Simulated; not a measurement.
All-electron atom: Fm3.25+ in [Rn] 5f9.75 7p1 (fractional occupations, a model configuration).

Calculated with a radial shooting solver on a logarithmic mesh with Libxc functionals: scalar-relativistic Kohn-Sham, PBE, spin-unpolarised, spherical densities, finite nucleus; Fermi nuclear charge, rms radius 5.89 fm (estimated from 0.836 A^(1/3) + 0.57 fm).

Energy parts (eV):
| part | energy |
|---|---|
| total | -943958.97 |
| kinetic | 1153342.34 |
| electron-nucleus | -2425331.79 |
| Hartree | 342959.52 |
| exchange-correlation | -14929.05 |

Orbitals (lengths in bohr, moments of r in powers of bohr):
| orbital | occ. | eigenvalue (eV) | <r> | <r^4> |
|---|---|---|---|---|
| 1s | 2 | -142604.3 | 0.01200 | 1.239e-07 |
| 2s | 2 | -27593.58 | 0.05032 | 0.00001623 |
| 2p | 6 | -22191.55 | 0.04811 | 0.00001625 |
| 3s | 2 | -7181.390 | 0.1301 | 0.0005708 |
| 3p | 6 | -5709.820 | 0.1364 | 0.0007308 |
| 3d | 10 | -4592.762 | 0.1247 | 0.0005719 |
| 4s | 2 | -1947.706 | 0.2794 | 0.01106 |
| 4p | 6 | -1468.611 | 0.3047 | 0.01609 |
| 4d | 10 | -1042.986 | 0.3148 | 0.01976 |
| 4f | 14 | -612.6176 | 0.3046 | 0.02005 |
| 5s | 2 | -481.5607 | 0.5664 | 0.1791 |
| 5p | 6 | -327.6836 | 0.6421 | 0.3034 |
| 5d | 10 | -181.5116 | 0.7392 | 0.5735 |
| 5f | 9.75 | -47.5180 | 1.017 | 2.847 |
| 6s | 2 | -100.8769 | 1.220 | 3.898 |
| 6p | 6 | -63.0824 | 1.500 | 9.227 |
| 7p | 1 | -21.6630 | 3.471 | 246.1 |

The highest occupied level is 7p at -21.663 eV. The electron density at the nucleus is 1.368e+07 e/bohr^3 (large components only).

Timing: the run behind this took 0.18 s of wall time on one thread (processor not recorded).
